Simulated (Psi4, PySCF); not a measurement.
Approach curve of the dimer F2 ··· F2 (SMILES FF and FF). Monomers: optimised at B3LYP-D3(BJ) (def2-TZVP), held rigid. Orientation: lowest of the rigid-body minima from ten starts at GFN2-xTB. Only R, the distance of the centres of mass, is varied, so the lowest point isn't the relaxed dimer.

- RKS-B3LYP/6-311+G** = restricted B3LYP/6-311+G**, spherical d, no counterpoise correction (PySCF)
- wB97X-D/def2-TZVP, counterpoise-corrected (Psi4)
- CCSD(T)/aug-cc-pVDZ = DF-CCSD(T)/aug-cc-pVDZ, frozen core, counterpoise-corrected (Psi4 1.11)

Interaction energies in kcal/mol:

```csv
R / Å,RKS-B3LYP/6-311+G**,wB97X-D/def2-TZVP
3.03,1.64,2.95
3.24,0.36,1.29
3.49,-0.14,0.38
3.66,-0.24,0.07
3.86,-0.27,-0.11
4.07,-0.27,-0.17
4.36,-0.22,-0.16
4.70,-0.14,-0.11
5.15,-0.06,-0.06
5.83,-0.01,-0.03
6.88,0.00,-0.01
8.16,0.00,0.00
```

Task: Estimate the CCSD(T)/aug-cc-pVDZ values at these points.

Result: 3.03: 1.72; 3.24: 0.31; 3.49: -0.17; 3.66: -0.24; 3.86: -0.23; 4.07: -0.20; 4.36: -0.14; 4.70: -0.09; 5.15: -0.05; 5.83: -0.03; 6.88: -0.01; 8.16: 0.00 (kcal/mol).
